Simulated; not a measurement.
Reactions of `C[SiH](O)CF`.

Isolated molecules relaxed with PBE0-D4/def2-TZVP; ΔE leaves out vibrations. CBS: MP2 limit from def2 TZ/QZ plus the TZ coupled-cluster correction, frozen cores. This one scheme is used for every species. Functionals use def2-TZVPP. def2 core potentials past Kr. For I, Sn outer-core shells are correlated without core-valence functions, which leaves a few kJ/mol of doubt a bond. One conformer a species, not always the lowest.

```csv
reaction,PBE0-D4 (kJ/mol)
`C[SiH](O)CF` → `CF` + `C[Si]O`,177
`C[SiH](O)CF` + `O[Si](O)(O)S` → `C[SiH](O)[Si](O)(O)O` + `FCS`,102
`C[SiH](O)CF` + HCl → `C[SiH](Cl)CF` + H₂O,-15
`C[SiH](O)CF` → `[CH]F` + `C[SiH2]O`,412
`C[SiH](O)CF` → `CC[SiH](O)F`,-205
`C[SiH](O)CF` + HI → `C[SiH](I)CF` + H₂O,-8
`C[SiH](O)CF` + `C=C[Si](N)(O)[SiH3]` → `C[SiH]([SiH3])CF` + `C=C[Si](N)(O)O`,-26
`C[SiH](O)CF` + `B[SiH2]C=O` → `O=C[SiH](O)CF` + `B[SiH2]C`,6
`C[SiH](O)CF` + `[OH][SnH3]` → `FC[O][SnH3]` + `C[SiH2]O`,22
`C[SiH](O)CF` → `COC[SiH2]F`,55
```

Task: Give the CCSD(T)/CBS values in the same order. (An estimate is asked.)

Result: the program gave: 170, 112, -11, 388, -217, -5, -25, 4, 24, 54 kJ/mol.

Largest T1 diagnostic: 0.018, for `[CH]F`.

Wall times of runs on species here: PBE0-D4/def2-TZVP vibrational analysis (15 runs), 0.8 s to 3.1 min each. They ran on 2 to 4 threads of various Arm Neoverse and Intel Xeon processors (where recorded). Some shared hosts; development build.
